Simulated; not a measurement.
The input (input.yaml):

```yaml
crystal:
  periodic: [false, false, false]
  atoms:
    - { symbol: Mg, position_ang: [-1.551, -0.3764, 1.2847] }
    - { symbol: O, position_ang: [0.1542, -0.8243, -0.3685] }
    - { symbol: C, position_ang: [0.4096, -0.0194, -1.4772] }
    - { symbol: Cl, position_ang: [-3.1145, 1.0481, 1.0663] }
    - { symbol: H, position_ang: [0.6233, -0.2608, 0.6773] }
    - { symbol: O, position_ang: [0.7175, 0.2333, 1.8503] }
    - { symbol: H, position_ang: [1.487, -0.0336, -1.6858] }
    - { symbol: H, position_ang: [0.1007, 1.0229, -1.3152] }
    - { symbol: H, position_ang: [-0.1184, -0.4164, -2.3494] }
    - { symbol: H, position_ang: [1.2916, -0.3734, 2.3176] }
magnetization:
  spin_polarized: true
basis:
  gaussian: { orbitals: "6-31G*" }
hamiltonian:
  xc: b3lyp
  dispersion: d4
relax:
  f_tol: 0.15
  max_steps: 25
  restrain:
    - { distance: [0, 5], at: 2.07, k: 30.0 }
    - { distance: [4, 1], at: 0.97, k: 30.0 }
    - { distance: [0, 1], at: 3.37, k: 30.0 }
    - { distance: [4, 5], at: 2.27, k: 30.0 }
```

Run as:

```bash
$ dft run input.yaml --threads 2 --pin off --max-ram 3072MiB --backend cpu --events-out ev --progress --plain --runs-dir out
```

Hardware: 2 threads of Arm Neoverse V1, on a shared host.

Question: Roughly how long does this run take, and how much memory?

Answer: 71 s, with a peak of 0.28 GiB, for 16 ionic steps.
